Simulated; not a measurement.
Input (SVWN5/def2-TZVP):

Input:
```yaml
crystal:
  periodic: [false, false, false]
  atoms:
    - {symbol: Sn, position_ang: [-0.00349532, -0.01260940, 0.62871775]}
    - {symbol: Cl, position_ang: [1.19244980, 1.38873918, -0.89050383]}
    - {symbol: Cl, position_ang: [-1.18216943, -1.35165270, -0.95866602]}
basis:
  gaussian:
    orbitals: def2-TZVP
hamiltonian:
  xc: {name: SVWN5}
relax: {f_tol: 0.003, max_steps: 100}
```

Output:

```
WARN dft: RAYON_NUM_THREADS=1 ignored (pool sized by the plan → 1); use --threads N
Functional definition: SVWN5
integrals: 0.05 GiB planned
900 factors; their error is unknown
mean field: 0.33 GiB planned
mean field evaluation 1: about -30789.5608 eV, gradient 2.6e1 eV
mean field evaluation 2: about -30778.7078 eV, gradient 6.8e1 eV
mean field evaluation 4: about -30791.2887 eV, gradient 3.4e0 eV
mean field evaluation 8: about -30791.3166 eV, gradient 7.1e-2 eV
mean field evaluation 16: about -30791.3166 eV, gradient 2.2e-5 eV
mean field -30791.31659656 eV, -1131.5600138196 hartree, gradient 2.2e-5 eV, S^2 0.000000; 0 other end points of the search recorded, 0 dependent functions left out
the calculation of the forces begins
reference -30791.31663137 eV, -1131.5600150990 hartree; 28, 28 occupied and 96, 96 virtual orbitals, 900 factors
relax step   1: F+E_penalty+E_count = -30791.31659656 eV  Δ(F+E_penalty+E_count) = +0.000e0 eV  max|allowed force component| = 5.771e-1 eV/Å  Δτ_max = 0.0000 Å  (27 SCF iters, accepted)
these checks for a lower state are left out or cut short: starts, cluster_reference, orbital_swaps, neighbouring_geometries, increment
integrals: 0.05 GiB planned
900 factors; their error is unknown
mean field: 0.34 GiB planned
mean field -30791.33296332 eV, -1131.5606152868 hartree, gradient 8.2e-6 eV, S^2 0.000000; 0 other end points of the search recorded, 0 dependent functions left out
the calculation of the forces begins
reference -30791.33299783 eV, -1131.5606165553 hartree; 28, 28 occupied and 96, 96 virtual orbitals, 900 factors
relax step   2: F+E_penalty+E_count = -30791.33296332 eV  Δ(F+E_penalty+E_count) = -1.637e-2 eV  max|allowed force component| = 1.832e-1 eV/Å  Δτ_max = 0.0439 Å  (29 SCF iters, accepted)
these checks for a lower state are left out or cut short: starts, cluster_reference, orbital_swaps, neighbouring_geometries, increment
integrals: 0.05 GiB planned
900 factors; their error is unknown
mean field: 0.34 GiB planned
mean field evaluation 32: about -30791.3343 eV, gradient 1.1e-5 eV
mean field -30791.33433367 eV, -1131.5606656462 hartree, gradient 1.1e-5 eV, S^2 0.000000; 0 other end points of the search recorded, 0 dependent functions left out
the calculation of the forces begins
reference -30791.33436824 eV, -1131.5606669166 hartree; 28, 28 occupied and 96, 96 virtual orbitals, 900 factors
relax step   3: F+E_penalty+E_count = -30791.33433367 eV  Δ(F+E_penalty+E_count) = -1.370e-3 eV  max|allowed force component| = 1.111e-3 eV/Å  Δτ_max = 0.0066 Å  (29 SCF iters, accepted)
integrals: 0.05 GiB planned
900 factors; their error is unknown
mean field: 0.34 GiB planned
mean field -30791.33433367 eV, -1131.5606656462 hartree, gradient 1.0e-5 eV, S^2 0.000000; 1 other end points of the search recorded, 0 dependent functions left out
the calculation of the forces begins
reference -30791.33436824 eV, -1131.5606669166 hartree; 28, 28 occupied and 96, 96 virtual orbitals, 900 factors
Total energy: -30791.33436824 eV, -1131.5606669166 hartree
Atom 0 at    -0.003443    -0.012422     0.619367 Å, force     0.000004     0.000016    -0.000802 eV/Å
Atom 1 at     1.167954     1.360407    -0.886531 Å, force     0.000953     0.001095     0.000428 eV/Å
Atom 2 at    -1.157726    -1.323508    -0.953288 Å, force    -0.000958    -0.001111     0.000373 eV/Å
Dipole moment:    -0.003408    -0.012296     0.613096 e Å
```
